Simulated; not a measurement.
Ideal-gas functions of CH2BCl2InO (`[Cl][In]([Cl])[CH]1BO1`) at 400 K and 1 bar, from a frequency run at PBE0-D4/def2-TZVP.

Molar mass 226.56 g/mol, point group C1 (symmetry number 1), electronic degeneracy 1, moments of inertia 263.227, 471.508, 706.937 u Å². Harmonic wavenumbers (cm⁻¹, unscaled): 37, 51, 87, 94, 223, 247, 357, 373, 512, 713, 777, 882, 970, 1086, 1212, 1440, 2768, 3134.

Use S(trans) = R[1.5 ln M + 2.5 ln T − 1.1517]; rotational temperatures θ = 24.2544 K / I; S(rot) = R[ln(√π/σ · √(T³/θAθBθC)) + 1.5]; for each mode x = 1.438777 ν̃/T, S = R[x/(eˣ − 1) − ln(1 − e⁻ˣ)] and H = RT x/(eˣ − 1); 1 cm⁻¹ = 0.0119627 kJ/mol; R = 8.31446 J/(mol·K).

Problem. By hand: the entropy, in J/(mol·K).

Solution. Translation 182.6. Rotation: θ = 0.0921, 0.0514, 0.0343 K, giving 128.2. Vibration, mode by mode: 25.09, 22.43, 18.01, 17.37, 10.37, 9.57, 6.78, 6.47, 4.32, 2.44, 2.04, 1.51, 1.17, 0.84, 0.58, 0.29, 0.00, 0.00, in all 129.3. Electronic 0.0. Sum 440.1 J/(mol·K).

Problem. By hand: H − E and G − E in kJ/mol, counted from the electronic energy.

Solution. Zero-point energy ½ × 14963 × 0.0119627 = 89.5; thermal vibration 23.1; translation, rotation and pV give 4 RT = 13.3. H − E = 125.9 kJ/mol, and G − E = 125.9 − 400 × 440.1/1000 = -50.1 kJ/mol.

Vibration gives 29 % of the entropy, 82.9 J/(mol·K) of it from the modes under 150 cm⁻¹: soft modes count most, and the harmonic formula is weakest for them. The sum counts one conformer and one mirror image; others add a mixing term.

Wall-clock times of runs on this molecule (8 atoms): PBE0-D4/def2-TZVP relaxation, 55 s; PBE0-D4/def2-TZVP vibrational analysis, 2.4 min. They ran on 4 threads of Intel Xeon Platinum 8488C. The hosts were shared with other jobs. The program was a development build.
